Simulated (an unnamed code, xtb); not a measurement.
One start relaxed at several levels (xtb for GFN2-xTB, else the unnamed code in def2-TZVP; the unnamed code runs restricted): GeF2Cl2, start shape: square pyramidal with the centre at the apex.

```xyz
5

Ge     0.1336     0.5440     0.4548
F     -0.1994     1.2717    -1.2312
F     -1.7164     0.3187     0.3540
Cl    -0.0602    -1.6648     1.2053
Cl     1.8424    -0.4696    -0.7829
```
Charge 0, spin multiplicity 1.

The start has about Cs symmetry, which a relaxation tends to keep; saddle points are then followed down their imaginary modes, and whether a run stops on one can hang on numerical noise. Bonds are judged by distance (1.2 times the sum of covalent radii, 1.32 for bridging hydrogen, 1.5 where pieces are held stiffly; atoms across a flat four-ring of two O, N, S or halogen bridges, and doubly bridged s-block atoms, are not joined).

```json
[
 {"level": "GFN2-xTB", "first stationary point": "first-order saddle, 119i cm⁻¹", "lowering from it (kcal/mol)": "27.6", "final structure": "same bonds, four-coordinate with largest angles of 120° and 109°", "point group": "C2v", "Cl–Ge bonds (Å)": "2.075", "F–Ge bonds (Å)": "1.743", "lowest mode (cm⁻¹)": "101", "rough cost (core-s, shared machine)": "-"},
 {"level": "PBE", "first stationary point": "first-order saddle, 140i cm⁻¹", "lowering from it (kcal/mol)": "42.6", "final structure": "same bonds, tetrahedral", "point group": "C2v", "Cl–Ge bonds (Å)": "2.120", "F–Ge bonds (Å)": "1.730", "lowest mode (cm⁻¹)": "129", "rough cost (core-s, shared machine)": "300"},
 {"level": "PBE0", "first stationary point": "___", "lowering from it (kcal/mol)": "___", "final structure": "same bonds, tetrahedral", "point group": "C2v", "Cl–Ge bonds (Å)": "___", "F–Ge bonds (Å)": "___", "lowest mode (cm⁻¹)": "___", "rough cost (core-s, shared machine)": "500"}
]
```

**Question.** Estimate the withheld PBE0 entries.

**Answer.** 
- PBE0, first stationary point: first-order saddle, 153i cm⁻¹
- PBE0, lowering from it (kcal/mol): 47.8
- PBE0, Cl–Ge bonds (Å): 2.097
- PBE0, F–Ge bonds (Å): 1.705
- PBE0, lowest mode (cm⁻¹): 137
